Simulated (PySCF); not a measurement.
1-chloro-4,4,4-trifluorobuta-1,2-diene (C4H2ClF3), SMILES C(C(F)(F)F)=C=CCl. Atoms are numbered in the order given.

```xyz
10

F     -2.4827    -0.3461     0.4352
C     -1.6226     0.3074    -0.3504
F     -2.3067     0.7261    -1.4197
F     -1.1944     1.3783     0.3082
C     -0.4997    -0.5971    -0.7677
C      0.7563    -0.3463    -0.5078
C      2.0137    -0.0882    -0.2656
Cl     2.8319    -0.6160     1.1595
H     -0.8064    -1.4971    -1.3137
H      2.6317     0.4884    -0.9603
```

The structure is a stationary point at PBE0-D3(BJ)/def2-SVP.

Calculation: PBE/def2-TZVP in PySCF.

ESP charges are fitted to the potential on shells at 1.4 to 2.0 van der Waals radii. Atomic charges (e):

```
atom  meta-Löwdin    IAO  Mulliken  ESP fit
----  -----------  -----  --------  -------
F1          -0.25  -0.26     -0.12    -0.18
C2           0.75   0.79      0.42     0.60
F3          -0.25  -0.27     -0.13    -0.19
F4          -0.24  -0.26     -0.12    -0.17
C5          -0.19  -0.23     -0.22    -0.39
C6           0.02   0.03      0.04     0.19
C7          -0.15  -0.20     -0.13    -0.31
Cl8          0.00   0.02     -0.05     0.00
H9           0.16   0.19      0.15     0.21
H10          0.16   0.19      0.16     0.23
```

### Question
Give the Mayer and Wiberg (Löwdin basis) orders of the bonds. (Estimate from the structure and the level; the computed values follow.)

### Answer

```
bond    Mayer  Wiberg
------  -----  ------
F1–C2    1.18    1.78
C2–F3    1.17    1.78
C2–F4    1.21    1.80
C2–C5    0.99    1.13
C5–C6    1.92    2.01
C6–C7    1.89    2.08
C7–Cl8   1.18    1.74
C5–H9    0.91    0.80
C7–H10   0.92    0.84
```
